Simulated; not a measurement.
Hf(C7H7)(C5H4Me) (C₁₃H₁₄Hf), relaxed as a singlet with RKS PBE-D4/def2-SVP, starting from the GFN2-xTB geometry. Force threshold 0.03 eV/Å.

In the def2 sets Hf takes a core potential; there is no spin–orbit coupling.

Start:

| atom | x (Å) | y (Å) | z (Å) |
| --- | --- | --- | --- |
| Hf1 | 0.261 | -0.244 | 0.128 |
| C2 | -0.039 | 0.911 | 2.034 |
| C3 | -1.272 | 0.314 | 1.676 |
| C4 | -1.519 | -1.018 | 1.265 |
| C5 | -0.597 | -2.080 | 1.110 |
| C6 | 0.802 | -2.073 | 1.324 |
| C7 | 1.623 | -1.002 | 1.751 |
| C8 | 1.248 | 0.325 | 2.069 |
| H9 | -0.088 | 1.957 | 2.316 |
| H10 | -2.140 | 0.962 | 1.720 |
| H11 | -2.553 | -1.255 | 1.035 |
| H12 | -1.016 | -3.023 | 0.775 |
| H13 | 1.313 | -3.010 | 1.130 |
| H14 | 2.681 | -1.226 | 1.840 |
| H15 | 2.056 | 0.983 | 2.371 |
| C16 | -0.445 | 0.985 | -1.649 |
| C17 | -1.643 | 1.882 | -1.655 |
| C18 | 0.889 | 1.369 | -1.348 |
| C19 | 1.732 | 0.247 | -1.553 |
| C20 | 0.924 | -0.834 | -1.980 |
| C21 | -0.418 | -0.381 | -2.040 |
| H22 | -2.549 | 1.318 | -1.439 |
| H23 | -1.760 | 2.345 | -2.637 |
| H24 | -1.533 | 2.677 | -0.919 |
| H25 | 1.215 | 2.370 | -1.108 |
| H26 | 2.810 | 0.246 | -1.495 |
| H27 | 1.280 | -1.801 | -2.304 |
| H28 | -1.260 | -0.942 | -2.418 |

```
step  energy (eV)  largest force component (eV/Å)  SCF passes
   1  -14989.7662                           2.152          25
   2  -14990.8499                           0.433          26
   3  -14990.8698                           0.091          22
   4  -14990.8707                           0.036          22
   5  -14990.8716                           0.024          23
   6  -14990.8723                           0.026          23
   7  -14990.8727                           0.021          23
```

Force components are those of the run's own axes.

End:

```xyz
28

Hf    0.3303   -0.3206    0.1877
C    -0.0321    0.8940    2.1418
C    -1.2812    0.2939    1.7462
C    -1.5390   -1.0697    1.3578
C    -0.6115   -2.1680    1.2654
C     0.8029   -2.1745    1.5389
C     1.6385   -1.0855    1.9738
C     1.2670    0.2801    2.2431
H    -0.0584    1.9817    2.3034
H    -2.1301    0.9861    1.6439
H    -2.5590   -1.2771    1.0021
H    -1.0193   -3.1013    0.8504
H     1.3274   -3.1134    1.3074
H     2.7150   -1.3050    2.0295
H     2.0986    0.9619    2.4732
C    -0.4626    1.0473   -1.7762
C    -1.6763    1.9309   -1.7171
C     0.8904    1.4388   -1.5035
C     1.7513    0.3236   -1.7609
C     0.9353   -0.7687   -2.1924
C    -0.4258   -0.3230   -2.1993
H    -2.5929    1.3532   -1.4865
H    -1.8409    2.4373   -2.6930
H    -1.5703    2.7218   -0.9488
H     1.2083    2.4343   -1.1663
H     2.8437    0.3123   -1.6536
H     1.2892   -1.7685   -2.4755
H    -1.2985   -0.9217   -2.4916
```

By distances, no bond broke or formed. The bond that changes most is Hf1–C16, from 2.27 to 2.52 Å (atoms count from 1).

The force fell under the threshold at step 5, but the optimiser went on. No frequencies were taken in this run, so the end may be a saddle point.

It took 49 s on 4 threads of Arm Neoverse V1 on a shared host, peak host memory 0.64 GiB.
